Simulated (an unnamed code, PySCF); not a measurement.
Gas-phase reaction R1 + R2 → P1, each structure at its B3LYP-D3(BJ)/def2-TZVP stationary point, reached from a drawn start (curvature not checked).
P1, FH4N (SMILES F.N) (charge 0, multiplicity 1, Z-matrix in Å and degrees):
```
N
H 1 1.0140
H 1 1.0140 2 107.87
H 1 1.0140 2 107.87 3 -116.29
H 1 1.6757 2 111.02 3 121.86
F 5 0.9622 2 155.10 1 180.00
```
R1: HF (SMILES F), charge 0, multiplicity 1.
R2, NH3 (SMILES N) (charge 0, multiplicity 1):
```json
[
 {"atom": "N", "x (Å)": "0.0000", "y (Å)": "0.0000", "z (Å)": "0.2791"},
 {"atom": "H", "x (Å)": "0.0000", "y (Å)": "0.9428", "z (Å)": "-0.0931"},
 {"atom": "H", "x (Å)": "0.8165", "y (Å)": "-0.4714", "z (Å)": "-0.0931"},
 {"atom": "H", "x (Å)": "-0.8165", "y (Å)": "-0.4714", "z (Å)": "-0.0931"}
]
```

| level | reaction energy (kcal/mol) | minus CCSD(T)/aug-cc-pVTZ |
|---|---|---|
| HF/aug-cc-pVTZ | -9.42 | 3.29 |
| HF/aug-cc-pVQZ | -9.27 | 3.44 |
| SVWN5/def2-TZVPPD | -19.26 | -6.55 |
| PBE-D3(BJ)/def2-TZVPPD | -14.79 | -2.08 |
| BLYP/def2-TZVPPD | -12.82 | -0.11 |
| revPBE/def2-TZVPPD | -11.97 | 0.74 |
| revPBE-D3(BJ)/def2-TZVPPD | -13.22 | -0.51 |
| r2SCAN-D4/def2-TZVPPD | -14.07 | -1.36 |
| B3LYP-D3(BJ)/def2-TZVPPD | -13.77 | -1.06 |
| PBE0/def2-TZVPPD | -13.73 | -1.02 |
| PBE0-D3(BJ)/def2-TZVPPD | -14.13 | -1.42 |
| BHLYP/def2-TZVPPD | -12.86 | -0.15 |
| BHLYP-D4/def2-TZVPPD | -13.26 | -0.55 |
| CAM-B3LYP/def2-TZVPPD | -13.93 | -1.22 |
| CAM-B3LYP-D3(BJ)/def2-TZVPPD | -14.25 | -1.54 |
| B2PLYP-D3(BJ)/def2-TZVPPD | -13.25 | -0.54 |
| MP2/aug-cc-pVDZ | -13.13 | -0.42 |
| MP2/aug-cc-pVTZ | -12.92 | -0.21 |
| SCS-MP2/aug-cc-pVTZ | -12.06 | 0.65 |
| CCSD(T)/aug-cc-pVTZ | -12.71 | 0.00 |

 The comparison column counts from a level with limits of its own.

P less R. No zero-point or thermal terms. One arrangement of each flexible species, with no search for the lowest. No counterpoise correction.

Correlated levels freeze the cores.

The values were computed with the unnamed code (Gaussian basis) for Hartree–Fock, density functionals and correlated methods; PySCF for the D3/D4 terms. Each number belongs to the level named beside it.

The unnamed code is a quantum-chemistry and plane-wave program.
